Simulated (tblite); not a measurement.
C5H14N2SSi.
SMILES with atom numbers: `[CH3:1][C:2]1([S:3][Si:4]([CH3:5])([NH2:6])[NH2:7])[CH2:8][CH2:9]1` (hydrogens: H10, H11, H12 on C1; H13, H14, H15 on C5; H16, H17 on N6; H18, H19 on N7; H20, H21 on C8; H22, H23 on C9)

Structure optimised with GFN2-xTB, isolated species.

**Question.** Give the optimised bond lengths and angles.

**Answer.** 
```csv
bond,length (Å),order
C1–C2,1.506,single
C2–S3,1.812,single
S3–Si4,2.176,single
Si4–C5,1.893,single
"Si4–N6, Si4–N7",1.730,single
"C2–C8, C2–C9",1.498,single
C8–C9,1.501,single
"C1–H10, C1–H11, C1–H12",1.089,single
"C5–H13, C5–H14, C5–H15",1.084,single
N6–H16 and 3 like bonds,1.008,single
"C8–H20, C9–H23",1.079,single
"C8–H21, C9–H22",1.080,single
```

Bonds in one row agree within 0.01 Å and their mean is given. Orders are formal, as drawn. A selection of angles:
```csv
angle,degrees
C2–C1–H10,109.9
H10–C1–H11,108.7
H10–C1–H12,108.4
C1–C2–S3,113.9
C1–C2–C8,120.2
S3–C2–C8,117.2
S3–C2–C9,115.5
C8–C2–C9,60.1
C2–S3–Si4,103.4
S3–Si4–C5,113.2
S3–Si4–N6,109.0
S3–Si4–N7,105.5
C5–Si4–N6,107.8
C5–Si4–N7,108.5
N6–Si4–N7,113.0
Si4–C5–H13,111.3
Si4–C5–H15,110.1
H13–C5–H14,107.9
Si4–N6–H16,117.4
H16–N6–H17,108.9
C2–C8–C9,59.9
C2–C8–H20,118.5
C2–C8–H21,117.9
C9–C8–H20,117.6
C9–C8–H21,118.6
H20–C8–H21,114.0
H17–N6–Si4,118.0
H18–N7–Si4,117.9
H19–N7–Si4,118.2
```

Torsions: C1–C2–S3–Si4 69° (synclinal); C2–S3–Si4–C5 47° (synclinal); C1–C2–C8–C9 109° (anticlinal); C1–C2–C9–C8 -110° (anticlinal). The mirror-image conformer, all signs reversed, is as good.

The 3-membered ring C2–C8–C9 has internal angles of 59.9° to 60.1°. Of the pairs four or more bonds apart, N7···H12 is among the closest relative to their van der Waals radii: 2.53 Å, 92 % of the sum of Bondi's values. N6 (silicon-bound nitrogen) is pyramidal (angles 118.0°, 117.4° and 108.9°, sum 344.3°, 0.27 Å off the plane of its three neighbours). Si4 (four-coordinate silicon) is distorted tetrahedral (angles from 105.5° to 113.2°).

Point group: C1 (no symmetry element, even within 0.4 Å). Its GFN2-xTB frequencies are all real (lowest 32 cm⁻¹). One conformer, not necessarily the lowest (C1–C2–S3–Si4 69°, C2–S3–Si4–C5 47°, S3–Si4–N6–H 55° and -79°, S3–Si4–N7–H -178° and -41°). 3 starts were optimised and ended at 0.00, 0.89 and 56.88 kcal/mol (GFN2-xTB); the lowest of these is shown.

These are computed values.

Wall-clock times with 23 atoms in the input: GFN2-xTB geometry optimisation, 0.71 s; GFN2-xTB harmonic vibrations run, 1.1 s. They ran on one thread of Arm Neoverse V2. This isn't a like-for-like benchmark. The hosts were shared with other jobs.
